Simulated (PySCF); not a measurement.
Gas-phase reaction: 2 C₂H₅F + C₂HF₃ ⇌ C₂HF₅ + C₄H₁₀ (n-butane)

Method: PySCF energies plus ideal-gas RRHO corrections (1 bar). S°(298 K) at PBE0/def2-TZVP differs from the NASA 1993 table for C₄H₁₀ (n-butane) (-9 J/mol/K); whether the harmonic model or the table's entry is off was not settled. † marks an energy on the PBE0/def2-TZVP geometry and frequencies. MP2 freezes the core. All species are closed-shell singlets. MP2 isn't extrapolated to the basis-set limit; its ΔH°(298 K) is -242.1 kJ in def2-SVP and -213.8 kJ in def2-TZVPP. The harmonic model lacks anharmonicity and excited electronic states, which grow with temperature; levels with a mode under 35 cm⁻¹ are left out. Internal rotation in C₂H₅F, C₂HF₅, C₄H₁₀ (n-butane) is treated as a harmonic vibration of one conformer, which makes the entropy rough.

ΔH° and ΔS° at 298 K: MP2/def2-SVP† -242 kJ, -185 J/K; PBE0/def2-SVP† -227 kJ, -185 J/K; r2SCAN/def2-TZVP† -199 kJ, -185 J/K.

### Question
With the heat capacities included, give log10 K (1 bar) at 600, 1200, 1600, 1800, 2500 K from MP2/def2-SVP†, PBE0/def2-SVP†, r2SCAN/def2-TZVP†.

### Answer
```csv
T (K),MP2/def2-SVP†,PBE0/def2-SVP†,r2SCAN/def2-TZVP†
600,11.5,10.1,7.7
1200,1.1,0.5,-0.7
1600,-1.3,-1.8,-2.7
1800,-2.1,-2.6,-3.4
2500,-3.9,-4.2,-4.8
```
